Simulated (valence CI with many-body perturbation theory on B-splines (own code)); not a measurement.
# No30+ in brief

Level of theory: valence CI with perturbative core correlation (CI+MBPT): four valence electrons over a frozen Dirac-Fock core [Xe] 4f14, a basis of 7 s, 7 p, 8 d, 6 f, 4 g, 1 h functions for each j, with the one-electron correlation potential Σ1, the two-electron term Σ2, the three-electron term Σ3, Breit, model QED; selected CI, second order for the rest, scaled by the run's own slope (own B-spline code, finite nucleus).

No measured spectrum was set against this ion. As an estimate, large intervals hold to a few tenths of a per cent, small ones and those within an open d or f shell to about a per cent. Only levels of the ground parity were solved; by the run's estimate the other parity begins above the list, which can be wrong where configurations are misplaced.

Levels are named by their leading jj configuration (3d3/2^4 stands for four electrons in 3d with j = 3/2), which in mixed levels can hold well under half, so a name can repeat and another be missing.

Rates and lifetimes use the calculated energies. Strong lines usually hold to 10 to 20 %, long lifetimes can be off by a factor of two.

Problem. What is the ground level?

Solution. (5d3/2^4) J=0, composition 60 % 5d⁴ ³P + 25 % 5d⁴ ⁵D + 14 % 5d⁴ ¹S.

Problem. What is the ionisation energy?

Solution. 935.43 eV; NIST lists 934 ± 4 eV (theoretical).

Problem. How well does LS coupling describe the low levels?

Solution. Among the lowest 20 levels the leading LS term, summed over configurations, holds 48 % on average. For single configurations the figures are 48 % in LS and 98 % in jj coupling. Terms mix most in the J = 4 level at 182870 cm⁻¹, where the leading one holds 28 %.

Problem. Name the longest-lived excited levels whose lifetime is computed, and their main decay.

Solution. (5d3/2^3 5d5/2) J=3 at 194330 cm⁻¹ lives 65.6 ms, mostly by M1 to (5d3/2^3 5d5/2) J=4. The lifetime of (5d3/2^3 5d5/2) J=4 is too uncertain to give, and may be longer.

The run behind this took 67 s of wall time on one thread of Intel Xeon Platinum 8488C (Sapphire Rapids). The host was shared, so the time is rough.
